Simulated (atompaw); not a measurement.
**PBE PAW (atompaw) dataset for arsenic, scalar-relativistic all-electron reference.**

The input file (atompaw 4.2.0.5):

```
As 33
GGA-PBE scalarrelativistic loggrid 1500 logderivrange -3 5 201
4 4 3 0 0 0
4 1 3
0 0 0
c
c
c
v
c
c
v
c
2
2.55 2.15 2.30 1.30
y
2.35
n
y
0.1
n
y
0.25
n
custom rrkj gramschmidtortho gaussian
3 0 troulliermartins
2.55
1.60
2.55
2.55
2.55
PWSCFOUT
UPFDX 0.0125d0 UPFXMIN -7.d0 UPFZMESH 33.d0
END
```

Command:

```bash
atompaw < As.input > As.log
```

The program printed (summary file):

```
Completed calculations for As (AE)

 Exchange-correlation type: GGA, Perdew-Burke-Ernzerhof

 Radial integration grid is logarithmic
 r0 =   2.5579037E-04 h =   8.4410822E-03   n =      1500 rmax =   8.0000000E+01

 Scalar relativistic calculation

 AEatom converged in  44 iterations
   nz     =  33.00
   delta  =       9.974433299216E-17

 All Electron Orbital energies:
  n  l      occupancy      energy
  1  0      2.0000000E+00 -8.6136952E+02
  2  0      2.0000000E+00 -1.0927484E+02
  3  0      2.0000000E+00 -1.3987206E+01
  4  0      2.0000000E+00 -1.0653065E+00
  2  1      6.0000000E+00 -9.5816696E+01
  3  1      6.0000000E+00 -9.8251152E+00
  4  1      3.0000000E+00 -3.8182663E-01
  3  2      1.0000000E+01 -2.9873931E+00

 Total energy
   Total                    :    -4521.61307781471078

 ---
 Completed calculations for As (SC)

 Exchange-correlation type: GGA, Perdew-Burke-Ernzerhof

 Radial integration grid is logarithmic
 r0 =   2.5579037E-04 h =   8.4410822E-03   n =      1500 rmax =   8.0000000E+01

 Scalar relativistic calculation

 SCatom converged in   2 iterations
   nz     =  33.00
   delta  =       7.051193503826E-17

 Valence Electron Orbital energies:
  n  l      occupancy      energy
   4  0      2.0000000E+00 -1.0653065E+00
   4  1      3.0000000E+00 -3.8182663E-01

 Total energy
   Total                    :    -4521.61307781481537
   Valence                  :     -175.64530392126724

 PAW parameters:
       lmax =            2
         rc =    2.5547853149463156
        irc =         1092
   rc_shape =    2.1578840562795722
    rc_vloc =    2.3086536880942030
    rc_core =    1.3002870399511302
   Vloc: Norm-conserving Troullier-Martins with l= 3;e=   0.0000E+00
   Projector type: RRKJ pseudization + Gram-Schmidt ortho.
   Gaussian compensation charge shape with gausstol =   1.0000E-04

 Number of basis functions     5
 No.   n  nodes  l      Energy         Cp coeff         Occ
  1    4    3    0   -0.1065307E+01  0.1000000E+01  0.2000000E+01
  2  999    4    0    0.2350000E+01  0.8081535E-01  0.0000000E+00
  3    4    2    1   -0.3818266E+00  0.1000000E+01  0.3000000E+01
  4  999    3    1    0.1000000E+00  0.4207320E-02  0.0000000E+00
  5  999    1    2    0.2500000E+00  0.1000000E+01  0.0000000E+00

 Eigenvalues of overlap operator (in the basis of projectors):
    1        4.59644542E-02
    2        4.75605680E-01
    3        3.52936097E+00
    4        3.90423764E+00
    5        5.47321286E+00

 Orbital leakage outside PAW augmentation regions
   orb  is_core?  %out_of_sphere
   1 0    T          -0.00
   2 0    T           0.00
   3 0    T           0.00
   4 0    F          18.16
   2 1    T          -0.00
   3 1    T           0.00
   4 1    F          42.53
   3 2    T           0.08

 Summary of PAW energies
   Total valence energy     :   -175.64532724491977
   Smooth energy            :     12.73217325062038
   One center               :   -188.37750049554015
   Smooth kinetic           :      5.07870372881880
   Vloc energy              :      1.33003707256026
   Smooth exch-corr         :    -12.11564595923666
   One-center xc            :   -155.09588880578724
```

The run took about 7.6 s on one core of a shared server CPU.
